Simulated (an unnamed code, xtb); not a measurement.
One start, two levels: SnCl4 (intended: SMILES [Cl][Sn]([Cl])([Cl])[Cl]), every atom displaced at random, sigma 0.30 A.

```xyz
5

Cl     0.5291    -1.7980     0.4136
Sn     0.5103     0.2072    -0.1857
Cl    -2.1405    -0.1165     0.8980
Cl     0.0560     0.6110    -2.6399
Cl     1.0451     1.0964     1.5139
```
Charge 0, spin multiplicity 1.

With GFN2-xTB (xtb) the first stationary point (minimum) lies 285.8 kJ/mol below the start; the intended bonds are there; point group Td.

Problem. What does PBE0/def2-TZVP with def2 ECPs, restricted (unnamed code) give from the same start?

Solution. The same connectivity: the first stationary point (minimum) lies 410.0 kJ/mol below the start; the intended bonds are there; point group Td.
Bond lengths (Å): Cl1–Sn2 2.289, Sn2–Cl3 2.289, Sn2–Cl4 2.289, Sn2–Cl5 2.289; angles (°): Cl1–Sn2–Cl3 109.5, Cl1–Sn2–Cl4 109.5, Cl1–Sn2–Cl5 109.5, Cl3–Sn2–Cl4 109.5, Cl3–Sn2–Cl5 109.5, Cl4–Sn2–Cl5 109.5.  Bonds are judged by distance (1.2 times the sum of covalent radii, 1.32 for bridging hydrogen, 1.5 where pieces are held stiffly; atoms across a flat four-ring of two O, N, S or halogen bridges, and doubly bridged s-block atoms, are not joined).
